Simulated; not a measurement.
The einsteinium ion Es32+, configuration [Kr] 4d10 4f14 5s2 5p5. Method: scalar-relativistic Kohn-Sham, exchange-only LDA, spin-polarised, spherical densities, point nucleus; open shells are filled with parallel spins first (spin-orbit coupling, left out, can overturn this in heavy ions); computed with a radial shooting solver on a logarithmic mesh with Libxc functionals.

Normalised radial functions P(r) = r R(r), r in bohr:

r,4f up,4f down,5p down
0.0007532,0.0000,0.0000,0.0055
0.001115,0.0000,0.0000,0.0102
0.001637,0.0000,0.0000,0.0185
0.002422,0.0000,0.0000,0.0340
0.003585,0.0000,0.0000,0.0616
0.005305,0.0001,0.0001,0.1092
0.007788,0.0002,0.0002,0.1847
0.01153,0.0010,0.0010,0.2970
0.01706,0.0040,0.0040,0.4293
0.02525,0.0153,0.0153,0.5123
0.03706,0.0524,0.0524,0.4063
0.05485,0.1655,0.1656,-0.0232
0.08118,0.4490,0.4493,-0.5884
0.1201,0.9888,0.9893,-0.5602
0.1764,1.6378,1.6385,0.4123
0.261,1.9198,1.9204,0.9519
0.3863,1.4255,1.4255,-0.3872
0.5717,0.5796,0.5782,-1.6003
0.8394,0.1032,0.1026,-0.9076
1.242,0.0048,0.0048,-0.1233
1.838,0.0000,0.0000,-0.0026

4f up: eigenvalue -1457.3 eV, 0 radial nodes, <r> = 0.302 bohr, 90 % of the charge inside 0.460 bohr. 4f down: eigenvalue -1456.7 eV, 0 radial nodes, <r> = 0.301 bohr, 90 % of the charge inside 0.460 bohr. 5p down: eigenvalue -1102.9 eV, 3 radial nodes at r = 0.0540, 0.154, 0.356 bohr, <r> = 0.594 bohr, 90 % of the charge inside 0.831 bohr.

The run behind this needed 0.29 s of wall time on one thread (processor not recorded).
